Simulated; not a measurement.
Reactions of C₂H₈B₂ (`BCCB`).

Program: an electronic-structure code. Geometries: PBE0-D4/def2-TZVP. ΔE: electronic, gas phase. CBS: MP2 limit from def2 TZ/QZ plus the TZ coupled-cluster correction, frozen cores. This one scheme is used for every species, atoms too. Functionals use def2-TZVPP. Open shells (•) are unrestricted, without spin–orbit coupling. Spin–orbit coupling would lower the free atoms: a little for B, C. Elements past krypton have def2 core potentials. For Br, I outer-core shells are correlated without core-valence functions, so the limit isn't a true one: a few kJ/mol of doubt a bond, and 10 to 20 or more in all where bonds break to atoms. Scalar relativity is left out up to krypton. One conformer a species, not always the lowest. Close contacts that the SMILES don't draw, and that count in the energies: Br···B 2.32 Å in `BCBr`.

```tsv
reaction	CCSD(T)/CBS(def2) (kJ/mol)
`BCCB` → `BCB` + `[CH2]` (triplet)	?
`BCCB` → 2 B• + 2 C• + 8 H•	4396
`BCCB` + `C=C=NC` → `BCC=C=NC` + `BC`	5
`BCCB` + `[ZnH2]` → `BC[CH2][ZnH]` + BH₃	44
`BCCB` + HBr → `BCCBr` + BH₃	64
`BCCB` + HI → `BCCI` + BH₃	52
`BCCB` + `ClCBr` → `BCC(Cl)Br` + `BC`	?
`BCCB` + `C[SiH2]N` → `BCN[SiH2]C` + `BC`	43
`BCCB` + H₂O → `BCCO` + BH₃	106
`BCCB` + HBr → `BCBr` + `BC`	?
```

(1) Fill in the missing values. (An estimate is asked.)

Largest T1 diagnostic: 0.016, for `[ZnH2]`.

Answers

(1) Computed: `BCCB` → `BCB` + `[CH2]` (triplet): +422.6 kJ/mol; `BCCB` + `ClCBr` → `BCC(Cl)Br` + `BC`: -14.6 kJ/mol; `BCCB` + HBr → `BCBr` + `BC`: -0.2 kJ/mol.

Wall times of runs on species here (2 to 15 atoms): PBE0-D4/def2-TZVPP single point (20 runs), 0.2 to 4.2 s each; PBE0-D4/def2-TZVP relaxation (20 runs), 0.8 s to 2.6 min each; PBE0-D4/def2-TZVP vibrational analysis (14 runs), 0.8 s to 3.3 min each; CCSD(T)/def2-TZVPP single point (18 runs), 0.3 s to 18 min each. They ran on 2 to 4 threads of various AMD EPYC, Arm Neoverse and Intel Xeon processors (where recorded). Some hosts were shared with other jobs. The program was a development build.
